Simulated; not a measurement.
Consider the ligand exchange at the Se–Si bond: `[AlH2][CH2][SiH2][SeH]` + PH₃ → `P[SeH]` + `[AlH2][CH2][SiH3]`.

Computed with an electronic-structure code on PBE0-D4/def2-TZVP structures; ΔE is electronic, products minus reactants. CBS: MP2 limit from def2 TZ/QZ plus the TZ coupled-cluster correction, frozen cores. This one scheme is used for every species. Functionals use def2-TZVPP. B3LYP here is the variant with VWN-RPA as its local correlation; programs differ in this. For Se outer-core shells are correlated without core-valence functions, which leaves a few kJ/mol of doubt a bond. Scalar relativity is left out up to krypton. Each species was taken in one conformer, which may not be the lowest. Close contacts that the SMILES don't draw, and that count in the energies: Se···Al 2.70 Å in `[AlH2][CH2][SiH2][SeH]`.

`[AlH2][CH2][SiH2][SeH]`:

Z-matrix (Å, degrees):
```
Al
Si 1 2.899
Se 1 2.705 2 49.7
C 1 2.010 2 38.7 3 -158.2
H 1 1.590 2 130.1 3 -72.0
H 1 1.592 2 105.4 3 89.7
H 2 1.483 1 107.0 3 -94.0
H 2 1.486 1 142.5 3 78.1
H 3 1.471 1 92.1 2 -92.0
H 4 1.093 1 110.3 2 116.5
H 4 1.092 1 114.6 2 -119.5
```

PH₃:

```xyz
4

P     0.093    0.562    0.110
H    -0.759   -0.250    0.903
H     1.131   -0.406    0.096
H    -0.465    0.093   -1.109
```

`P[SeH]`:

Cartesian coordinates in Å:
```
P 0.414 -0.631 0.409
Se -0.882 0.939 -0.577
H 1.388 0.261 0.928
H 1.199 -0.939 -0.734
H -2.118 0.370 -0.026
```

`[AlH2][CH2][SiH3]`:

Z-matrix (Å, degrees):
```
C
Si 1 1.866
Al 1 1.948 2 113.8
H 1 1.096 2 107.7 3 121.8
H 1 1.096 2 107.7 3 -121.7
H 2 1.489 1 112.7 3 180.0
H 2 1.490 1 110.3 3 59.2
H 2 1.490 1 110.3 3 -59.3
H 3 1.587 1 119.9 2 89.7
H 3 1.587 1 119.9 2 -89.6
```

Problem. Is it downhill or uphill in electronic energy at CCSD(T)/CBS, and by how much? (An estimate is asked.)

Solution. The calculation gave: Uphill: ΔE = +21.0 kcal/mol.

Problem. What do these levels give: PBE-D4, r2SCAN0-D4, PBE, revPBE, PBE0, B3LYP? (Estimate.)

Solution. Computed: PBE-D4 21.3, r2SCAN0-D4 21.8, PBE 19.9, revPBE 18.2, PBE0 20.5, B3LYP 16.4 kcal/mol.

Largest T1 diagnostic among the species: 0.013.

The D4 term adds +2.3 kcal/mol with B3LYP and +1.2 kcal/mol with PBE0; it sums over pairs of atoms, weighted by their polarisabilities, and B3LYP, whose exchange is more repulsive, gets the larger term. Leaving LDA and LC-ωPBE aside and taking each functional with its dispersion term where it has one, the values, not all of them listed here, spread over 3.8 kcal/mol, from BLYP-D4 to r2SCAN0-D4. LDA lies +4.0 kcal/mol from PBE without D4. From BLYP to BHLYP (50 % exact exchange), in def2-TZVPP and without D4, ΔE moves by +1.8 kcal/mol.

Wall times of runs on species here (4 to 11 atoms): BLYP-D4/def2-TZVPP single point (4 runs), 0.6 to 2.4 s each; PBE-D4/def2-TZVPP single point (4 runs), 0.7 to 2.3 s each; LC-wPBE/def2-TZVPP single point (3 runs), 1.7 to 3.3 s each; r2SCAN0-D4/def2-TZVPP single point (4 runs), 1.4 to 6.5 s each; CCSD(T)/def2-TZVPP single point (4 runs), 1 s to 1.9 min each; PBE0-D4/def2-TZVP vibrational analysis (4 runs), 8.5 s to 3.2 min each. They ran on 2 to 4 threads of various AMD EPYC and Intel Xeon processors (where recorded). Some hosts were shared with other jobs. The program was a development build.
